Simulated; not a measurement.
Lu4+, configuration [Xe] 4f13. All-electron calculation, Dirac Kohn-Sham, B86b exchange with PBE correlation, spin-unpolarised, spherical densities, finite nucleus; open shells fill j = l - 1/2 first; Fermi nuclear charge, rms radius 5.37 fm. Program: a radial shooting solver on a logarithmic mesh with Libxc functionals.

X-ray form factor f0, the Fourier transform of the density (f0(0) = 67):

| sin(theta)/lambda (1/angstrom) | f0 (electrons) |
|---|---|
| 0.05 | 66.469 |
| 0.1 | 64.940 |
| 0.15 | 62.592 |
| 0.2 | 59.670 |
| 0.25 | 56.430 |
| 0.3 | 53.097 |
| 0.4 | 46.750 |
| 0.5 | 41.254 |
| 0.6 | 36.631 |
| 0.8 | 29.354 |
| 1 | 24.029 |
| 1.25 | 19.558 |
| 1.5 | 16.780 |
| 2 | 13.273 |

Timing: the run behind this took 0.14 s of wall time on one thread (processor not recorded).
